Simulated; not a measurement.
Ligand exchange: Si(CH3)3Cl + BH2(OH) → Si(CH3)3(OH) + BH2Cl

Species: Si(CH3)3Cl (chlorotrimethylsilane), singlet; BH2(OH), singlet; Si(CH3)3(OH) (trimethylsilanol), singlet; BH2Cl `BCl`, singlet. The partners trade Cl for OH: Si–Cl and B–OH bonds give way to Si–OH and B–Cl.

Shapes, held fixed at every level: PBE0-D4/def2-TZVP. Flexible molecules stand in one conformer, not always the lowest. Programs: an electronic-structure code. The zero-point and thermal change to 298 K, harmonic and unscaled (PBE0-D4/def2-TZVP), is -5.1 kJ/mol.

```csv
level,kind,ΔH(298 K) (kJ/mol),less CCSD(T)/CBS estimate
HF/def2-SVP,Hartree–Fock,+68.3,+12.2
HF/def2-TZVPP,Hartree–Fock,+53.3,-2.8
r2SCAN-D4/def2-TZVPP,meta-GGA,+57.3,+1.2
B3LYP-D4/def2-TZVPP,global hybrid,+58.9,+2.8
MP2/def2-SVP,perturbation theory,+71.6,+15.5
CCSD(T)/def2-SVP,coupled cluster or CI,+69.9,+13.8
CCSD/def2-TZVPP,coupled cluster or CI,+53.4,-2.7
CCSD(T)/CBS estimate,coupled cluster or CI,+56.1,0.0
```

The highest level, CCSD(T)/CBS estimate, gives ΔH(298 K) = +56.1 kJ/mol; the levels span +53.3 to +71.6. The column of differences is taken from that level and isn't an error. No measured value is set beside it here. The CBS estimate extrapolates MP2 from def2-TZVPP and def2-QZVPP and adds CCSD(T) − MP2 in the triple-zeta set, cores frozen.

Cost: 20 of the runs behind this (inputs of 4 to 15 atoms) needed 0.25 s to 16 min of wall time each (median 6.8 s), on 2 to 4 threads of Arm Neoverse V1 (where recorded), plus one NVIDIA H100 GPU for 2 of the runs. Some hosts and some GPUs were shared, and the program was a development build.
